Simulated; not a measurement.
Consider the ligand exchange at a Zn–O bond: `FC[O][ZnH]` + `O[SiH3]` → `[SiH3][O][ZnH]` + `OCF`.

Gas-phase electronic energies from the program, PBE0-D4/def2-TZVP geometries. CCSD(T)/CBS adds triple-zeta CCSD(T) − MP2 to the extrapolated MP2 energy (def2 sets, frozen cores). DFT in def2-TZVPP. Scalar relativity is left out up to krypton. Each species was taken in one conformer, which may not be the lowest.

| level | ΔE (kJ/mol) | difference from CCSD(T)/CBS |
| --- | --- | --- |
| r2SCAN-D4 | -8.1 | 3.9 |
| ωB97X-V | -10.3 | 1.7 |
| ωB97M-V | -9.2 | 2.8 |
| PBE | -8.9 | 3.1 |
| PBE0 | -11.4 | 0.6 |
| MP2/def2-TZVPP | -13.9 | -1.9 |
| CCSD/def2-TZVPP | -13.4 | -1.4 |
| HF/CBS(def2) | -17.5 | -5.5 |
| MP2/CBS(def2) | -13.9 | -1.9 |
| CCSD/CBS(def2) | -13.4 | -1.4 |
| CCSD(T)/CBS | -12.0 | 0 |

Largest T1 diagnostic among the species: 0.016.

Wall times of runs on species here: PBE0-D4/def2-TZVP vibrational analysis (3 runs), 22 to 38 s each. They ran on 2 to 4 threads (processor not recorded). Development build of the program.
